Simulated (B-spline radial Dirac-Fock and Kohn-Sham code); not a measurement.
X-ray scattering factor of Ra²³⁺

System: radium as Ra²³⁺, configuration [Kr] 4d10 4f14 5s2 5p3.

Input file task.json (cfg lists n, l and occupation; rrms is the nuclear radius in fm):

```json
{"items": [{
  "Z": 88,
  "q": 23,
  "cfg": [[1, 0, 2], [2, 0, 2], [2, 1, 6], [3, 0, 2], [3, 1, 6], [3, 2, 10], [4, 0, 2], [4, 1, 6], [4, 2, 10], [4, 3, 14], [5, 0, 2], [5, 1, 3]],
  "A": 226,
  "rrms": 5.7211,
  "do": ["scatter"],
  "s": [0.0, 0.05, 0.06, 0.07, 0.09, 0.11, 0.13, 0.17, 0.2, 0.25, 0.31, 0.38, 0.47, 0.58, 0.72, 0.88, 1.09, 1.34, 1.65, 2.04, 2.51, 3.09, 3.81],
  "pz": [0, 0.1, 0.14, 0.19, 0.25, 0.35, 0.47, 0.64, 0.88, 1.2, 1.6, 2.2, 3.0, 4.1, 5.6, 7.7, 10.0, 14.0, 19.0, 26.0, 36.0],
  "hv_scatter": [1000, 2000, 10000, 17479.3, 30000, 50000, 200000, 500000]
}]}
```

Run with: `python xray_run.py task.json out`

Method: Dirac-Fock orbitals of the configuration average with a finite nucleus. Computed with a radial atomic solver. f₀ is the Fourier transform of the spherical electron density, S the Waller-Hartree incoherent function, and s = sin θ/λ. The electron scattering factor follows from the Mott-Bethe formula f_e = 0.023934 Å⁻¹·(Z − f₀)/s².

| s (Å⁻¹) | f₀ | S | f_e (Å) |
| --- | --- | --- | --- |
| 0 | 65.000 | 0.000 | – |
| 0.05 | 64.843 | 0.138 | 221.692 |
| 0.06 | 64.775 | 0.199 | 154.410 |
| 0.07 | 64.694 | 0.270 | 113.839 |
| 0.09 | 64.495 | 0.444 | 69.452 |
| 0.11 | 64.249 | 0.658 | 46.980 |
| 0.13 | 63.955 | 0.910 | 34.052 |
| 0.17 | 63.234 | 1.522 | 20.511 |
| 0.2 | 62.580 | 2.064 | 15.210 |
| 0.25 | 61.295 | 3.098 | 10.226 |
| 0.31 | 59.472 | 4.500 | 7.105 |
| 0.38 | 57.035 | 6.270 | 5.132 |
| 0.47 | 53.568 | 8.623 | 3.731 |
| 0.58 | 49.094 | 11.455 | 2.768 |
| 0.72 | 43.463 | 14.860 | 2.056 |
| 0.88 | 37.573 | 18.432 | 1.559 |
| 1.09 | 31.081 | 22.630 | 1.147 |
| 1.34 | 25.167 | 27.007 | 0.838 |
| 1.65 | 20.113 | 31.741 | 0.597 |
| 2.04 | 16.302 | 36.957 | 0.412 |
| 2.51 | 13.658 | 42.187 | 0.282 |
| 3.09 | 11.220 | 46.904 | 0.192 |
| 3.81 | 8.579 | 50.824 | 0.131 |

f₀ starts at the number of electrons, 65, and has fallen to half at s ≈ 1.04 Å⁻¹. The sum of ⟨r²⟩ over the electrons is 8.520 bohr². For an ion f_e diverges as s goes to zero, because of the net charge.
